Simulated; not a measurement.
`[F][In]([F])[SeH]` + `C[O][GeH]([F])[F]` → `[F][InH][F]` + `C[O][Ge]([F])([F])[SeH]`  (redistribution)

Program: an electronic-structure code. Geometries: PBE0-D4/def2-TZVP. ΔE: electronic, gas phase. CCSD(T)/CBS is the MP2 limit (def2-TZVPP, def2-QZVPP) plus CCSD(T) − MP2 in def2-TZVPP, frozen cores. Functionals use def2-TZVPP. Elements past krypton have def2 core potentials. For Ge, In, Se outer-core shells are correlated without core-valence functions, which leaves a few kJ/mol of doubt a bond. Scalar relativity is left out up to krypton. One conformer a species, not always the lowest.

```csv
species,ωB97M-V energy (Eh)
`[F][In]([F])[SeH]`,-2791.93262
`C[O][GeH]([F])[F]`,-2392.45166
`[F][InH][F]`,-390.46055
`C[O][Ge]([F])([F])[SeH]`,-4793.90862
```

(1) Work out ΔE.

Largest T1 diagnostic among the species: 0.017.

Answers

(1) ΔE = (-390.46055) + (-4793.90862) − (-2791.93262) − (-2392.45166) = 0.01511 Eh = +39.7 kJ/mol. CCSD(T)/CBS gives +47.1 kJ/mol.

In def2-TZVPP, CCSD(T) changes the Hartree–Fock value by −11.3 kJ/mol (the triples alone add −1.1 kJ/mol) and MP2 changes it by −9.0 kJ/mol. The D4 term adds −4.8 kJ/mol with B3LYP and −2.6 kJ/mol with PBE0; it sums over pairs of atoms, weighted by their polarisabilities, and B3LYP, whose exchange is more repulsive, gets the larger term.

B3LYP here is the variant with VWN-RPA as its local correlation; programs differ in this.

Wall times of runs on species here (4 to 10 atoms): PBE0-D4/def2-TZVPP single point (4 runs), 2.3 to 5.5 s each on 2 to 4 threads, plus one NVIDIA H100 GPU for one of the runs; PBE0-D4/def2-TZVP vibrational analysis (3 runs), 33 s to 3.4 min each on 2 to 4 threads. They ran on AMD EPYC 7R13 or Arm Neoverse N1 (where recorded). Some hosts and some GPUs were shared, so the times are rough. The program was a development build.
